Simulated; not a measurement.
Geometry (Å), basis def2-TZVP:
```xyz
3

Pb     0.03813     0.04083     1.22450
Br     1.06436    -1.63071    -0.59514
Br    -1.06055     1.62102    -0.63427
```

Output of a run of the program:

```
WARN dft: RAYON_NUM_THREADS=1 ignored (pool sized by the plan → 1); use --threads N
Functional definition: B3LYP
integrals: 0.11 GiB planned
1211 factors; integrals over basis functions are off by at most 1.7e-4 eV
mean field: 1.49 GiB planned
mean field evaluation 1: about -145333.1798 eV, gradient 2.6e1 eV
mean field evaluation 2: about -145299.8214 eV, gradient 7.8e1 eV
mean field evaluation 4: about -145337.9334 eV, gradient 5.6e0 eV
mean field evaluation 8: about -145338.1575 eV, gradient 3.6e-1 eV
mean field evaluation 16: about -145338.1646 eV, gradient 1.9e-3 eV
mean field evaluation 32: about -145338.1646 eV, gradient 4.7e-6 eV
mean field evaluation 64: about -145337.9341 eV, gradient 4.7e0 eV
mean field evaluation 96: about -145338.1631 eV, gradient 7.9e-2 eV
mean field -145338.35053230 eV, -5341.0858681897 hartree, gradient 2.1e-6 eV, S^2 0.757240; 13 other end points of the search recorded, 0 dependent functions left out
the calculation of the forces begins
reference -145338.35076308 eV, -5341.0858766707 hartree; 46, 45 occupied and 100, 101 virtual orbitals, 1211 factors
relax step   1: F+E_penalty+E_count = -145338.56590738 eV  Δ(F+E_penalty+E_count) = +0.000e0 eV  max|allowed force component| = 7.810e-1 eV/Å  Δτ_max = 0.0000 Å  (506 SCF iters, accepted)
these checks for a lower state are left out or cut short: starts, cluster_reference, orbital_swaps, neighbouring_geometries, increment
integrals: 0.12 GiB planned
1211 factors; integrals over basis functions are off by at most 3.7e-4 eV
mean field: 1.49 GiB planned
mean field evaluation 128: about -145338.5564 eV, gradient 2.3e-2 eV
mean field -145338.55640604 eV, -5341.0934339101 hartree, gradient 9.7e-6 eV, S^2 0.756289; 1 other end points of the search recorded, 0 dependent functions left out
the calculation of the forces begins
reference -145338.55663492 eV, -5341.0934423215 hartree; 46, 45 occupied and 100, 101 virtual orbitals, 1211 factors
relax step   2: F+E_penalty+E_count = -145338.78354499 eV  Δ(F+E_penalty+E_count) = -2.176e-1 eV  max|allowed force component| = 4.333e-1 eV/Å  Δτ_max = 0.1942 Å  (77 SCF iters, accepted)
these checks for a lower state are left out or cut short: starts, cluster_reference, orbital_swaps, neighbouring_geometries, increment
integrals: 0.12 GiB planned
1211 factors; integrals over basis functions are off by at most 6.3e-4 eV
mean field: 1.49 GiB planned
mean field -145338.70860114 eV, -5341.0990269769 hartree, gradient 2.4e-5 eV, S^2 0.754981; 0 other end points of the search recorded, 0 dependent functions left out
the calculation of the forces begins
reference -145338.70882613 eV, -5341.0990352451 hartree; 46, 45 occupied and 100, 101 virtual orbitals, 1211 factors
relax step   3: F+E_penalty+E_count = -145338.94611749 eV  Δ(F+E_penalty+E_count) = -1.626e-1 eV  max|allowed force component| = 2.699e-1 eV/Å  Δτ_max = 0.1951 Å  (38 SCF iters, accepted)
these checks for a lower state are left out or cut short: starts, cluster_reference, orbital_swaps, neighbouring_geometries, increment
integrals: 0.12 GiB planned
1211 factors; integrals over basis functions are off by at most 4.7e-4 eV
mean field: 1.49 GiB planned
mean field evaluation 160: about -145338.7012 eV, gradient 1.2e-5 eV
mean field -145338.70120662 eV, -5341.0987552334 hartree, gradient 1.2e-5 eV, S^2 0.754072; 0 other end points of the search recorded, 0 dependent functions left out
the calculation of the forces begins
reference -145338.70142916 eV, -5341.0987634114 hartree; 46, 45 occupied and 100, 101 virtual orbitals, 1211 factors
relax step   4: F+E_penalty+E_count = -145338.94396078 eV  Δ(F+E_penalty+E_count) = +2.157e-3 eV  max|allowed force component| = 3.494e-1 eV/Å  Δτ_max = 0.1459 Å  (37 SCF iters, rejected (line search))
these checks for a lower state are left out or cut short: starts, cluster_reference, orbital_swaps, neighbouring_geometries, increment
integrals: 0.12 GiB planned
1211 factors; integrals over basis functions are off by at most 5.4e-4 eV
mean field: 1.49 GiB planned
mean field -145338.72989928 eV, -5341.0998096693 hartree, gradient 1.8e-5 eV, S^2 0.754514; 0 other end points of the search recorded, 0 dependent functions left out
the calculation of the forces begins
reference -145338.73012280 eV, -5341.0998178834 hartree; 46, 45 occupied and 100, 101 virtual orbitals, 1211 factors
relax step   5: F+E_penalty+E_count = -145338.97024318 eV  Δ(F+E_penalty+E_count) = -2.413e-2 eV  max|allowed force component| = 3.855e-2 eV/Å  Δτ_max = 0.0688 Å  (40 SCF iters, accepted)
these checks for a lower state are left out or cut short: starts, cluster_reference, orbital_swaps, neighbouring_geometries, increment
integrals: 0.12 GiB planned
1211 factors; integrals over basis functions are off by at most 5.3e-4 eV
mean field: 1.49 GiB planned
mean field -145338.72992517 eV, -5341.0998106204 hartree, gradient 1.7e-5 eV, S^2 0.754456; 0 other end points of the search recorded, 0 dependent functions left out
the calculation of the forces begins
reference -145338.73014850 eV, -5341.0998188279 hartree; 46, 45 occupied and 100, 101 virtual orbitals, 1211 factors
relax step   6: F+E_penalty+E_count = -145338.97059610 eV  Δ(F+E_penalty+E_count) = -3.529e-4 eV  max|allowed force component| = 3.750e-3 eV/Å  Δτ_max = 0.0088 Å  (32 SCF iters, accepted)
these checks for a lower state are left out or cut short: starts, cluster_reference, orbital_swaps, neighbouring_geometries, increment
integrals: 0.12 GiB planned
1211 factors; integrals over basis functions are off by at most 5.3e-4 eV
mean field: 1.49 GiB planned
mean field -145338.72993784 eV, -5341.0998110861 hartree, gradient 2.2e-5 eV, S^2 0.754458; 0 other end points of the search recorded, 0 dependent functions left out
the calculation of the forces begins
reference -145338.73016117 eV, -5341.0998192934 hartree; 46, 45 occupied and 100, 101 virtual orbitals, 1211 factors
relax step   7: F+E_penalty+E_count = -145338.97059761 eV  Δ(F+E_penalty+E_count) = -1.509e-6 eV  max|allowed force component| = 4.244e-5 eV/Å  Δτ_max = 0.0005 Å  (28 SCF iters, accepted)
integrals: 0.12 GiB planned
1211 factors; integrals over basis functions are off by at most 5.3e-4 eV
mean field: 1.49 GiB planned
mean field evaluation 192: about -145338.7299 eV, gradient 1.6e-2 eV
mean field -145338.72993784 eV, -5341.0998110861 hartree, gradient 2.2e-5 eV, S^2 0.754458; 2 other end points of the search recorded, 0 dependent functions left out
the calculation of the forces begins
reference -145338.73016117 eV, -5341.0998192934 hartree; 46, 45 occupied and 100, 101 virtual orbitals, 1211 factors
Total energy: -145338.97082095 eV, -5341.1086633771 hartree
Atom 0 at     0.043530     0.047727     1.500422 Å, force    -0.000002     0.000004     0.000006 eV/Å
Atom 1 at     0.819355    -1.263364    -0.737590 Å, force     0.000028    -0.000042    -0.000006 eV/Å
Atom 2 at    -0.820948     1.246775    -0.767734 Å, force    -0.000025     0.000038     0.000000 eV/Å
Dipole moment:     0.015310     0.019350     0.778219 e Å
```

Q: Write an input that produces this run.

A: One answer among several that fit: 
Input:
```yaml
crystal:
  periodic: [false, false, false]
  atoms:
    - {symbol: Pb, position_ang: [0.03812739, 0.04082766, 1.22450243]}
    - {symbol: Br, position_ang: [1.06436215, -1.63070964, -0.59513802]}
    - {symbol: Br, position_ang: [-1.06055140, 1.62102036, -0.63426676]}
basis:
  gaussian:
    orbitals: def2-TZVP
hamiltonian:
  xc: b3lyp
  dispersion: d3bj
total_charge: 1
magnetization: {spin_polarized: true, initial_magnetization: 1}
relax: {f_tol: 0.002, max_steps: 150}
```
